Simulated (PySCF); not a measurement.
# Polarisability and C₆ of Sg⁶⁰⁺ (seaborgium, charge +60)

[Kr] 4d10, closed-shell 1S. Computed with PySCF 2.14 in an uncontracted even-tempered set (17 s from 9.5 bohr⁻², ratio 2.5; 11 p from 12 bohr⁻², ratio 2.5; 8 d from 12 bohr⁻², ratio 2.5; 4 f from 59 bohr⁻², ratio 2.7; 3 g from 88 bohr⁻², ratio 2.7), with the non-relativistic Hamiltonian (point nucleus). Coupled (time-dependent) response in atomic units; α is the mean over directions.

```tsv
method	mean α (bohr³)	C₆ (like pair)	S(−4)
UHF	0.003282	0.0004776	1.927e-06
PBE0	0.003320	0.0004832	1.984e-06
```

S(−4) is the Cauchy moment in α(ω) = α(0) + S(−4) ω² + …

α(iu) at PBE0:

```tsv
u (hartree)	α(iu) (bohr³)
0	0.003320
6.00	0.003250
12.0	0.003068
24.0	0.002571
36.0	0.002121
48.0	0.001777
60.0	0.001518
90.0	0.001093
120	0.0008419
180	0.0005598
300	0.0003061
```

A single London oscillator, α(iu) = α/(1 + u²/ω²), gives C₆ = (3/4) ω α². Matching the computed C₆ needs ω = 4 × 0.0004832 / (3 × 0.003320²) = 58.5 hartree.

For an ion, C₆ is the dispersion term alone; charge-induced terms of lower order in 1/R come first.

A non-relativistic calculation at this Z misses sizeable relativistic shifts. Spin-orbit coupling, which splits the p, d and f shells strongly at this Z, is absent.
